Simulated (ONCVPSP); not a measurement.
**Cutoff test, lutetium, ONCV**

```json
{
  "Element": "Lu (Z = 71)",
  "Generator": "ONCVPSP 4.0.1",
  "Type": "optimised norm-conserving Vanderbilt (ONCV)",
  "Functional": "LDA (Perdew-Wang 92)",
  "Relativity": "scalar-relativistic",
  "Frozen core": "[Kr] 4d10",
  "Valence charge": "25",
  "Reference configuration": "4f14 5s2 5p6 5d1 6s2",
  "Partial waves": "5s+6s: rc 1.85 bohr, ncon 3, nbas 8, qcut 7 1/bohr, 2 projectors; 5p: rc 1.95 bohr, ncon 4, nbas 6, qcut 5.6 1/bohr, 3 projectors, debl 0.9 Ha; 5d: rc 3.05 bohr, ncon 3, nbas 8, qcut 4.8 1/bohr, 2 projectors, debl 2.6 Ha; 4f: rc 1.05 bohr, ncon 5, nbas 9, qcut 14.1 1/bohr, 2 projectors, debl 1 Ha",
  "Local potential": "polynomial inside 0.80 bohr (lpopt 2, dvloc0 -1 Ha)",
  "Core correction": "Teter function, fcfact 5.75, rcfact 1.55"
}
```

In the p channel the program set the typed energies aside and used -1.168, 0.250, 1.150 Ha.

Task: For each optimised wave give the share of its norm inside rc, the residual kinetic energy above qcut (Ha) and the cutoffs (Ha) for errors of 10, 1, 0.1 and 0.01 mHa per electron.

Result:

| wave | norm inside rc | residual KE | 10 mHa | 1 mHa | 0.1 mHa | 0.01 mHa |
| --- | --- | --- | --- | --- | --- | --- |
| 5s | 0.944 | 4.9e-07 | 11.8 | 16.0 | 19.0 | 21.5 |
| 6s | 0.053 | 3.0e-07 | 8.2 | 14.0 | 18.0 | 20.9 |
| 5p | 0.869 | 3.3e-05 | 7.0 | 8.9 | 11.6 | 24.7 |
| p projector 2 | 0.098 | 1.1e-04 | 6.2 | 8.6 | 16.0 | 31.3 |
| p projector 3 | 0.089 | 2.5e-04 | 6.5 | 9.4 | 17.9 | 32.7 |
| 5d | 0.640 | 4.8e-07 | 5.7 | 7.6 | 8.9 | 10.3 |
| d projector 2 | 0.224 | 1.1e-04 | 8.3 | 10.3 | 12.2 | 33.0 |
| 4f | 0.835 | 7.0e-03 | 96.7 | 264.1 | 310.5 | 369.6 |
| f projector 2 | 0.018 | 3.1e-04 | 75.3 | 92.0 | 120.6 | 211.0 |

The occupied waves need 264 Ha and 311 Ha for 1 and 0.1 mHa. Note: ghosts flagged at negative energy: s at -7.3 eV; GHOST(+) flagged for d at 168.4 eV, p at 518.6 eV. A true bound ghost makes a file unfit for plane-wave use. 1 of 4 tests not solved or not reliable.

Run time: the ONCVPSP run behind this needed 5.6 s (wall time) on one thread (processor not recorded).
